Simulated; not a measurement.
Reaction (substitution at a C–Si bond): `OC(F)[SiH](F)F` + CH₃NH₂ → `CNC(O)F` + `F[SiH2]F`

Program: an electronic-structure code. Geometries: PBE0-D4/def2-TZVP. ΔE: electronic, gas phase. CBS: MP2 limit from def2 TZ/QZ plus the TZ coupled-cluster correction, frozen cores. This one scheme is used for every species. DFT in def2-TZVPP. B3LYP here is the variant with VWN-RPA as its local correlation; programs differ in this. Each species was taken in one conformer, which may not be the lowest.

```csv
level,ΔE (kcal/mol)
r2SCAN,-3.2
B3LYP,-2.1
SCS-MP2/def2-TZVPP,-4.4
MP2/def2-QZVPP,-3.9
```

(1) What does CCSD(T)/CBS give? (An estimate is asked.)

Largest T1 diagnostic among the species: 0.012.

## Answers

(1) Computed: -3.1 kcal/mol. The listed levels differ from it by -0.1, 1.0, -1.3, -0.8 kcal/mol.

From PBE to PBE0 (25 % exact exchange), in def2-TZVPP and without D4, ΔE moves by −1.2 kcal/mol.

CCSD(T)/CBS has its own doubt, a few kJ/mol and more with outer-core shells, so smaller differences from it don't rank the levels.

Wall times of runs on species here (5 to 11 atoms): PBE0-D4/def2-TZVPP single point (4 runs), 0.6 to 2.7 s each; CCSD(T)/def2-TZVPP single point (4 runs), 1.7 s to 4.2 min each. They ran on 2 to 4 threads of Arm Neoverse V1 or Arm Neoverse V2 (where recorded). Some hosts were shared with other jobs. The program was a development build.
